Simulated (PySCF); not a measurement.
# Unknown compound

Molecular formula: C₉H₇Cl. Simulated spectra:

1H NMR (300 MHz, computed): δ 7.60 (m, 2H), 7.51 (m, 2H), 3.47 (d, 2H), 1.64 (t, 1H).

13C{1H} NMR (computed): δ 144.4 (C), 142.0 (C), 135.7 (CH, 2C), 135.3 (CH, 2C), 87.5 (C), 79.2 (CH), 28.3 (CH2).

[PySCF: σ from GIAO-PBE0/pcSseg-1; geometry from GFN2-xTB; isolated molecule; averaged over atoms made equivalent by symmetry, fast rotation or ring inversion; one conformer; non-relativistic]

Chemical shifts δ = σref − σ; 1H (σ = 31.72 ppm), 13C (σ = 186.93 ppm) vs TMS, all at this level.

Question: Deduce the structure.

Answer: 
1. The formula gives 6 degrees of unsaturation (1 ring in the answer).
2. 7 carbon signals for 9 carbons: some carbons are equivalent by symmetry or fast rotation.
3. Carbon types of the structure: 3 × C, 5 × CH, 1 × CH2, which accounts for all hydrogens.
4. δC 144.4: aromatic carbon bearing chlorine.
5. δC 142.0: substituted aromatic carbon.
6. δC 135.7, 135.3: aromatic CH; the aromatic region.
7. δC 87.5: alkyne carbon; the triple bond shields along its axis, which puts it between sp3 and sp2 carbons.
8. δC 79.2: terminal alkyne carbon; sp carbons lie upfield of alkene carbons because the cylindrical π system leaves one tensor component strongly shielded.
9. δC 28.3: sp3 CH2 on an aromatic ring; aliphatic region, no heteroatom directly attached.
10. δH 1.64: hydrogen on a terminal alkyne carbon; it lies on the axis of the triple bond, in its shielding cone.

Structure: `InChI=1S/C9H7Cl/c1-2-3-8-4-6-9(10)7-5-8/h1,4-7H,3H2`.

The shifts were computed for this structure.

Carbons that carry Cl, above all several Cl atoms, come out too deshielded, partly because spin–orbit coupling is missing. Shifts are as computed. Against solution values, carbons near 30 ppm lie about +3 ppm off and those near 130 ppm about +5 ppm; carbons on Cl a further +6 ppm. Of 1211 compounds with measured shifts, 218 miss one by over three times the rms of a fit or turn the order of signals round; such compounds aren't used in these exercises. No couplings were computed; multiplicities are counted from neighbouring protons, with m where these are inequivalent, close in shift, in a saturated or five-membered ring or joined by F or P, and br s for small geminal =CH2 splittings.

Time and hardware: the PBE0/pcSseg-1 NMR shielding run behind this (17 atoms in its input) took 42 s (wall time) on one thread (processor not recorded).
